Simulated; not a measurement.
Vertical singlet–triplet gap (eV) of eight compounds of closed-shell metals: PBE beside PBE0, computed with an electronic-structure code for isolated molecules in the bases named; differences from unrounded values. The eight are the first of their class met in an unordered collection, after screening for sound electronic states; none was chosen by its value. Functionals give these values as differences of separate SCF runs (ΔSCF), EOM-CCSD as a root; each molecule has one DFT geometry for both levels.

| molecule | basis | PBE0 | PBE | difference |
|---|---|---|---|---|
| Ga(Br)2(OH) (Br₂GaHO), SMILES [OH][Ga]([Br])[Br] | def2-SVPD | 5.28 | 4.70 | -0.58 |
| Al(H)(NCO)2 (C2HAlN2O2), SMILES O=C=[N][AlH][N]=C=O | def2-SVPD | 5.71 | 5.04 | -0.67 |
| Ga(Cl)(Me)(OH) (CH4ClGaO), SMILES [CH3][Ga]([OH])[Cl] | def2-SVPD | 6.26 | 5.67 | -0.59 |
| AsF₂GaH₂, SMILES [F][Ga]([F])[AsH2] | def2-SVPD | 4.90 | 4.70 | -0.21 |
| Al(F)2(Me)(SH2) (CH5AlF2S), SMILES S.[CH3][Al]([F])[F] (of its parts, which are bonded in the computed structure), neutral, multiplicity 1 | def2-SVPD | 6.36 | 6.01 | -0.35 |
| Ga(Cl)3(OH2) (Cl3GaH2O), SMILES O.[Ga]([Cl])([Cl])[Cl] (of its parts, which are bonded in the computed structure), neutral, multiplicity 1 | def2-SVPD | 6.03 | 5.26 | -0.77 |
| Ga(F)3(NH3) (F₃GaH₃N), SMILES N.[Ga]([F])([F])[F] (of its parts, which are bonded in the computed structure), neutral, multiplicity 1 | def2-SVPD | 8.02 | 6.90 | -1.12 |
| Al(Cl)(OH)2(OH2) (AlClH₄O₃), SMILES O.[Cl][Al]([OH])[OH] (of its parts, which are bonded in the computed structure), neutral, multiplicity 1 | def2-SVPD | 6.64 | 5.79 | -0.85 |

PBE lies below PBE0 in 8 and above it in 0 of the eight; the mean signed difference is -0.64 and the largest -1.12 eV.
